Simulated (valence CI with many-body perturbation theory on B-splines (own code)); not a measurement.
# Fr LXXV: calculated level list

Level of theory: valence CI with perturbative core correlation (CI+MBPT): three valence electrons over a frozen Dirac-Fock core [Ne], a basis of 11 s, 11 p, 10 d, 8 f, 5 g, 2 h functions for each j, with the one-electron correlation potential Σ1, the two-electron term Σ2, the three-electron term Σ3, Breit, model QED; selected CI, second order for the rest, scaled by the run's own slope (own B-spline code, finite nucleus).

No measured spectrum was set against this ion. As an estimate, large intervals hold to a few tenths of a per cent, small ones and those within an open d or f shell to about a per cent.

Levels 91 to 135 of 156, with energies above the lowest level, (3s^2 3p1/2) J=1/2. "Leading %" is the weight of the configuration and term that name the level; weights of strongly mixed levels are sums over their largest components and can fall short, so below about 35 % the name and the second component can differ from the true leading terms, or belong to a minority configuration. In the jj column 3d3/2^4 stands for four electrons in 3d with j = 3/2.

| No. | Configuration | Term | J | E (× 10³ cm⁻¹) | Leading % | g | Leading jj | Second component |
| --- | --- | --- | --- | --- | --- | --- | --- | --- |
| 91 | 3p²3d | ⁴D | 5/2 | 25070 | 27 | 1.144 | 3p3/2^2 3d3/2 (98 %) | 24 % 3p²3d ²F |
| 92 | 3p²3d | ⁴P | 1/2 | 25084 | 50 | 1.726 | 3p3/2^2 3d3/2 (99 %) | 24 % 3p²3d ²P |
| 93 | 3p²3d | ²F | 7/2 | 25090 | 43 | 1.087 | 3p3/2^2 3d3/2 (99 %) | 29 % 3p²3d ²G |
| 94 | 3p²3d | ²D | 3/2 | 25293 | 70 | 0.835 | 3p3/2^2 3d3/2 (99 %) | 13 % 3p²3d ⁴D |
| 95 | 3p²3d | ²F | 7/2 | 26267 | 51 | 1.232 | 3p3/2^2 3d5/2 (100 %) | 39 % 3p²3d ⁴D |
| 96 | 3p²3d | ⁴F | 9/2 | 26268 | 64 | 1.236 | 3p3/2^2 3d5/2 (100 %) | 35 % 3p²3d ²G |
| 97 | 3p²3d | ²P | 1/2 | 26400 | 61 | 1.122 | 3p3/2^2 3d5/2 (99 %) | 24 % 3p²3d ²S |
| 98 | 3p²3d | ²D | 5/2 | 26576 | 74 | 1.192 | 3p3/2^2 3d5/2 (100 %) | 17 % 3p²3d ⁴D |
| 99 | 3p²3d | ²P | 3/2 | 26670 | 46 | 1.194 | 3p3/2^2 3d5/2 (99 %) | 25 % 3p²3d ²D |
| 100 | 3p²3d | ²D | 5/2 | 26704 | 52 | 1.182 | 3p3/2^2 3d5/2 (98 %) | 21 % 3p²3d ⁴P |
| 101 | 3p3d² | ⁴F° | 3/2 | 27064 | 30 | 0.884 | 3p3/2 3d3/2^2 (100 %) | 27 % 3p3d² ⁴D° |
| 102 | 3p3d² | ⁴F° | 5/2 | 27136 | 34 | 0.970 | 3p3/2 3d3/2^2 (98 %) | 20 % 3p3d² ²F° |
| 103 | 3p3d² | ²G° | 7/2 | 27142 | 35 | 1.022 | 3p3/2 3d3/2^2 (99 %) | 27 % 3p3d² ²F° |
| 104 | 3p3d² | ⁴D° | 1/2 | 27146 | 71 | 0.228 | 3p3/2 3d3/2^2 (99 %) | 25 % 3p3d² ²P° |
| 105 | 3p3d² | ²P° | 3/2 | 27409 | 36 | 1.337 | 3p3/2 3d3/2^2 (98 %) | 19 % 3p3d² ⁴P° |
| 106 | 3p3d² | ⁴G° | 9/2 | 28289 | 59 | 1.160 | 3p3/2 3d3/2 3d5/2 (100 %) | 21 % 3p3d² ²G° |
| 107 | 3p3d² | ⁴F° | 7/2 | 28345 | 32 | 1.192 | 3p3/2 3d3/2 3d5/2 (100 %) | 23 % 3p3d² ⁴D° |
| 108 | 3p3d² | ²H° | 11/2 | 28455 | 69 | 1.129 | 3p3/2 3d3/2 3d5/2 (98 %) | 31 % 3p3d² ⁴G° |
| 109 | 3p3d² | ⁴P° | 5/2 | 28470 | 49 | 1.410 | 3p3/2 3d3/2 3d5/2 (100 %) | 35 % 3p3d² ⁴D° |
| 110 | 3p3d² | ²S° | 1/2 | 28479 | 42 | 1.628 | 3p3/2 3d3/2 3d5/2 (100 %) | 26 % 3p3d² ⁴P° |
| 111 | 3p3d² | ⁴D° | 3/2 | 28480 | 45 | 1.094 | 3p3/2 3d3/2 3d5/2 (99 %) | 36 % 3p3d² ²D° |
| 112 | 3p3d² | ²F° | 5/2 | 28483 | 44 | 1.065 | 3p3/2 3d3/2 3d5/2 (100 %) | 42 % 3p3d² ⁴D° |
| 113 | 3p3d² | ²G° | 7/2 | 28535 | 40 | 1.094 | 3p3/2 3d3/2 3d5/2 (99 %) | 23 % 3p3d² ⁴D° |
| 114 | 3p3d² | ²G° | 7/2 | 28652 | 39 | 1.110 | 3p3/2 3d3/2 3d5/2 (98 %) | 23 % 3p3d² ⁴F° |
| 115 | 3p3d² | ²D° | 5/2 | 28670 | 51 | 1.169 | 3p3/2 3d3/2 3d5/2 (98 %) | 17 % 3p3d² ⁴D° |
| 116 | 3p3d² | ²P° | 3/2 | 28707 | 37 | 1.261 | 3p3/2 3d3/2 3d5/2 (98 %) | 24 % 3p3d² ⁴S° |
| 117 | 3p3d² | ²G° | 9/2 | 28709 | 72 | 1.067 | 3p3/2 3d3/2 3d5/2 (100 %) | 18 % 3p3d² ²H° |
| 118 | 3p3d² | ²D° | 3/2 | 28801 | 55 | 1.079 | 3p3/2 3d3/2 3d5/2 (98 %) | 15 % 3p3d² ⁴P° |
| 119 | 3p3d² | ²F° | 5/2 | 28852 | 70 | 0.941 | 3p3/2 3d3/2 3d5/2 (99 %) | 18 % 3p3d² ²D° |
| 120 | 3p3d² | ²P° | 1/2 | 28898 | 75 | 0.675 | 3p3/2 3d3/2 3d5/2 (98 %) | 11 % 3p3d² ⁴D° |
| 121 | 3d³ | ²D | 3/2 | 29312 | 42 | 0.741 | 3d3/2^3 (99 %) | 40 % 3d³ ⁴F |
| 122 | 3p3d² | ⁴G° | 11/2 | 29674 | 69 | 1.197 | 3p3/2 3d5/2^2 (98 %) | 31 % 3p3d² ²H° |
| 123 | 3p3d² | ²D° | 5/2 | 29791 | 50 | 1.207 | 3p3/2 3d5/2^2 (99 %) | 21 % 3p3d² ⁴P° |
| 124 | 3p3d² | ²F° | 7/2 | 29811 | 50 | 1.220 | 3p3/2 3d5/2^2 (99 %) | 41 % 3p3d² ⁴D° |
| 125 | 3p3d² | ⁴F° | 9/2 | 29841 | 54 | 1.202 | 3p3/2 3d5/2^2 (100 %) | 41 % 3p3d² ²G° |
| 126 | 3p3d² | ²P° | 1/2 | 29996 | 66 | 0.952 | 3p3/2 3d5/2^2 (99 %) | 21 % 3p3d² ²S° |
| 127 | 3p3d² | ²F° | 7/2 | 30141 | 52 | 1.162 | 3p3/2 3d5/2^2 (99 %) | 20 % 3p3d² ⁴D° |
| 128 | 3p3d² | ²D° | 5/2 | 30175 | 60 | 1.149 | 3p3/2 3d5/2^2 (99 %) | 15 % 3p3d² ²F° |
| 129 | 3p3d² | ²P° | 3/2 | 30175 | 68 | 1.273 | 3p3/2 3d5/2^2 (100 %) | 10 % 3p3d² ²D° |
| 130 | 3p3d² | ²P° | 3/2 | 30316 | 51 | 1.246 | 3p3/2 3d5/2^2 (98 %) | 30 % 3p3d² ²D° |
| 131 | 3d³ | ⁴F | 5/2 | 30600 | 79 | 1.049 | 3d3/2^2 3d5/2 (100 %) | 19 % 3d³ ²D |
| 132 | 3d³ | ⁴P | 3/2 | 30668 | 38 | 1.144 | 3d3/2^2 3d5/2 (100 %) | 34 % 3d³ ⁴F |
| 133 | 3d³ | ²H | 9/2 | 30684 | 50 | 1.014 | 3d3/2^2 3d5/2 (100 %) | 40 % 3d³ ²G |
| 134 | 3d³ | ²G | 7/2 | 30702 | 51 | 1.019 | 3d3/2^2 3d5/2 (99 %) | 26 % 3d³ ⁴F |
| 135 | 3d³ | ⁴P | 1/2 | 30730 | 56 | 1.767 | 3d3/2^2 3d5/2 (100 %) | 44 % 3d³ ²P |

Where two levels of one J and parity lie close, their mixing, g and order are uncertain.

The calculation behind this took 30 s (wall time) on one thread of AMD EPYC 9R45 (Zen 5). The host was shared with other jobs.
